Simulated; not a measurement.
Dimethyl carbonate, C3H6O3, charge +1, doublet, at a GFN2-xTB geometry (a state made from the parent by changing its charge; the spin is typed, not shown lowest). Base run: the program with SVWN5/def2-SVP.

Geometry (Å):
```xyz
12

C      2.3399     0.0294     0.0471
O      1.1122    -0.6057     0.1053
C     -0.0067     0.1393    -0.0033
O     -0.0614     1.3162    -0.1373
O     -1.0513    -0.7110     0.0639
C     -2.3318    -0.1980    -0.0424
H      2.2631     1.1044     0.2543
H      3.0165    -0.5179     0.7225
H      2.7980    -0.1037    -0.9540
H     -2.9774    -0.8096     0.6076
H     -2.7362    -0.3730    -1.0601
H     -2.3677     0.8790     0.1656
```
Charge +1, spin multiplicity 2.
Orbitals are unrestricted; the singlet variants below are closed-shell solutions.
All else is at the program's defaults.
Base energy -340.30032 Eh.

Variants of this job, named by their change:

| change | ΔE vs base (kcal/mol) | <S^2> |
|---|---|---|
| base | 0.000 | 0.752 |
| charge = 1; multiplicity = 6 | 357.3 | 8.754 |
| charge = 2; multiplicity = 3 | 385.0 | 2.004 |
| charge = 2; multiplicity = 1 | … | 0.000 |
| charge = 0; multiplicity = 1 | -231.3 | 0.000 |
| reference = restricted open-shell | 0.270 | 0.750 |
| charge = 1; multiplicity = 6; reference = restricted open-shell | … | 8.750 |
| charge = 3; multiplicity = 2; reference = restricted open-shell | … | 0.750 |
| charge = 3; multiplicity = 2 | 922.7 | 1.502 |
| charge = 1; multiplicity = 4 | 151.5 | 3.753 |

Problem. Some entries are withheld; supply them.

Solution. 
- charge = 2; multiplicity = 1, ΔE vs base (kcal/mol): 388.6
- charge = 1; multiplicity = 6; reference = restricted open-shell, ΔE vs base (kcal/mol): 358.8
- charge = 3; multiplicity = 2; reference = restricted open-shell, ΔE vs base (kcal/mol): 926.9

All states are at the same geometry, so the differences are vertical. Another spin state of an ion may lie lower. Anions depend strongly on diffuse functions, and one that lies above the neutral species isn't bound at this level. A row whose <S^2> is well above S(S+1) is a mixture of spin states.
